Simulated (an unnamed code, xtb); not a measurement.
One start, two levels: ZrI4, start shape: trigonal monopyramidal.

```xyz
5

Zr    -0.1997    -0.4232    -0.4455
I      0.7987     1.6930     1.7820
I     -0.3702     1.9534    -2.6270
I     -2.7712    -1.1295     1.3781
I      2.5423    -2.0936    -0.0875
```
Charge 0, spin multiplicity 1.

With GFN2-xTB (xtb 6.7.1) the first stationary point (minimum) lies 55.9 kcal/mol below the start; the intended bonds are there, in a shape that is tetrahedral; point group Td.

What does PBE-D3(BJ)/def2-TZVP with def2 ECPs, restricted (unnamed code) give from the same start?

The same connectivity: the first stationary point (minimum) lies 94.0 kcal/mol below the start; the intended bonds are there, in a shape that is tetrahedral; point group Td.
Bond lengths (Å): Zr1–I2 2.690, Zr1–I3 2.690, Zr1–I4 2.690, Zr1–I5 2.690; angles (°): I2–Zr1–I3 109.5, I2–Zr1–I4 109.5, I2–Zr1–I5 109.5, I3–Zr1–I4 109.5, I3–Zr1–I5 109.5, I4–Zr1–I5 109.5.  Bonds are judged by distance (1.2 times the sum of covalent radii, 1.32 for bridging hydrogen, 1.5 where pieces are held stiffly; atoms across a flat four-ring of two O, N, S or halogen bridges, and doubly bridged s-block atoms, are not joined).
